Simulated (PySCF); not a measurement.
**Diatomics of Tl with the sixth-period p block**

PBE0 with double-zeta basis sets in PySCF, for the lowest determinant that a PBE0 search found; no spin–orbit coupling. De refers to high-spin ground-configuration atoms. A positive dipole means M(−)Tl(+).

```
 M     basis  state (unpaired electrons)  Re (Å)  ωe (cm⁻¹)  De (eV)  μ (D)
Tl  def2-SVP          triplet (σ ↑, π ↑)   3.140       81.5     1.17    n/a
Pb  def2-SVP         quartet (σ ↑, π ↑↑)   2.970        105     1.85   1.81
Bi  def2-SVP              triplet (π ↑↑)   3.081        104     1.53   2.37
At  def2-SVP      singlet (closed shell)   2.944        126     3.35   4.35
```

The shortest bond is that of TlAt (2.944 Å), the longest that of Tl2 (3.140 Å). TlAt is bound most strongly (3.35 eV) and Tl2 least (1.17 eV).

The state changes along the series, so neighbouring rows are not always alike in their bonding.

Spin–orbit coupling is left out, which matters for elements this heavy, above all for dissociation energies. States were picked by a PBE0 search and need not be the measured ground states.
